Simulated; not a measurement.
Species: the hassium ion Hs+. Configuration: [Rn] 5f14 6d5 7s2 (the NIST ground configuration). Method: Dirac Kohn-Sham, exchange-only LDA, spin-unpolarised, spherical densities, finite nucleus; open shells are shared between the two j in proportion to 2j + 1; Fermi nuclear charge, rms radius 5.97 fm; computed with a radial shooting solver on a logarithmic mesh with Libxc functionals.

Radial electron density D(r) = 4 pi r^2 rho(r):

| r (bohr) | D(r) (e/bohr) |
|---|---|
| 0.002362 | 127.8 |
| 0.002794 | 143.5 |
| 0.003279 | 157.8 |
| 0.003879 | 171.0 |
| 0.004552 | 180.8 |
| 0.005341 | 187.1 |
| 0.006319 | 188.9 |
| 0.007415 | 186.2 |
| 0.008701 | 179.6 |
| 0.01029 | 170.7 |
| 0.01208 | 163.1 |
| 0.01418 | 159.7 |
| 0.01677 | 163.7 |
| 0.01968 | 175.5 |
| 0.02309 | 192.4 |
| 0.02732 | 209.2 |
| 0.03206 | 217.0 |
| 0.03762 | 212.3 |
| 0.0445 | 196.6 |
| 0.05222 | 182.1 |
| 0.06128 | 180.3 |
| 0.07249 | 195.7 |
| 0.08507 | 214.4 |
| 0.1006 | 216.7 |
| 0.1181 | 194.0 |
| 0.1386 | 162.7 |
| 0.1639 | 149.0 |
| 0.1924 | 159.6 |
| 0.2258 | 169.0 |
| 0.2671 | 150.4 |
| 0.3134 | 110.9 |
| 0.3678 | 77.75 |
| 0.4351 | 66.22 |
| 0.5105 | 66.90 |
| 0.5991 | 63.15 |
| 0.7087 | 51.20 |
| 0.8317 | 38.17 |
| 0.976 | 27.62 |
| 1.155 | 19.35 |
| 1.355 | 13.37 |
| 1.59 | 8.989 |
| 1.881 | 5.900 |
| 2.207 | 3.955 |
| 2.611 | 2.489 |
| 3.064 | 1.444 |
| 3.596 | 0.7152 |
| 4.253 | 0.2750 |
| 4.991 | 0.08635 |
| 5.858 | 0.02049 |
| 6.929 | 0.003207 |
| 8.131 | 0.0003769 |

D(r) has 5 maxima, at r = 0.00617, 0.0328, 0.0944, 0.224, 0.515 bohr, and minima at 0.0143, 0.0575, 0.163, 0.449 bohr, inside which lie 2.21, 10.61, 30.30, 63.81 electrons.

The calculation behind this took 0.23 s on one thread (processor not recorded).
